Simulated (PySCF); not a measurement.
Isomers of C7H9N2 (doublet state), one GFN2-xTB conformer each. Single-point energies are computed at B3LYP/pcH-1 (PySCF, gas phase, no added dispersion term), electronic only. GFN2-xTB treats the open shell by occupation alone, and not every SCF solution was tested for stability.

```csv
SMILES,GFN2-xTB relative energy (kcal/mol)
C=C[CH]Cc1ncc[nH]1,0.9
[CH2]Nc1ccc(N)cc1,0.0
CN1[CH]CC(CC#N)=C1,16.1
C/C=[C]\[C@H](C#N)/C=N/C,65.9
```

Conformers: `[CH2:1]=[CH:2][CH:3][CH2:4][c:5]1[n:6][cH:7][cH:8][nH:9]1` (doublet state) with C1–C2–C3–C4 177°, C2–C3–C4–C5 -110°, C3–C4–C5–N6 -134°; `[CH2:1][NH:2][c:3]1[cH:4][cH:5][c:6]([NH2:7])[cH:8][cH:9]1` (doublet state) with H–C1–N2–C3 -178° and -3°, C1–N2–C3–C4 0°; `[CH3:1][N:2]1[CH:3][CH2:4][C:5]([CH2:6][C:7]#[N:8])=[CH:9]1` (doublet state) with C4–C5–C6–C7 -76°; `[CH3:1]/[CH:2]=[C:3]\[C@H:4]([C:5]#[N:6])/[CH:7]=[N:8]/[CH3:9]` (doublet state) with C2–C3–C4–C5 4°, C3–C4–C7–N8 -128°.

Q: What does B3LYP/pcH-1 give for the same structures?

A: 
```json
{"SMILES": "[CH2]Nc1ccc(N)cc1", "B3LYP/pcH-1 E (Eh)": "-381.64068", "B3LYP/pcH-1 (kcal/mol)": "0.0", "GFN2-xTB (kcal/mol)": "0.0", "point group": "near Cs"}
{"SMILES": "C=C[CH]Cc1ncc[nH]1", "B3LYP/pcH-1 E (Eh)": "-381.63254", "B3LYP/pcH-1 (kcal/mol)": "5.1", "GFN2-xTB (kcal/mol)": "0.9", "point group": "C1"}
{"SMILES": "CN1[CH]CC(CC#N)=C1", "B3LYP/pcH-1 E (Eh)": "-381.60089", "B3LYP/pcH-1 (kcal/mol)": "25.0", "GFN2-xTB (kcal/mol)": "16.1", "point group": "C1"}
{"SMILES": "C/C=[C]\\[C@H](C#N)/C=N/C", "B3LYP/pcH-1 E (Eh)": "-381.55169", "B3LYP/pcH-1 (kcal/mol)": "55.8", "GFN2-xTB (kcal/mol)": "65.9", "point group": "C1"}
```

Both levels put the same isomer lowest; measured from each level's own lowest isomer, the values differ by up to 10.1 kcal/mol (C/C=[C]\[C@H](C#N)/C=N/C: 65.9 against 55.8). As drawn, the lowest has an N–H bond, which the highest lacks.

Q: As an exercise, what shares would exp(−E/RT) give at 500 K from these electronic energies alone (no entropy, no degeneracies)?

A: RT = 0.994 kcal/mol: [CH2]Nc1ccc(N)cc1 99.4 %, C=C[CH]Cc1ncc[nH]1 0.6 %, CN1[CH]CC(CC#N)=C1 under 0.1 %, C/C=[C]\[C@H](C#N)/C=N/C under 0.1 %.

Cost: 4 timed runs behind this (inputs of 18 atoms) took 89 s to 1.7 min of wall time each, on one thread of Arm Neoverse V2. The hosts were shared with other jobs, which can slow a run.
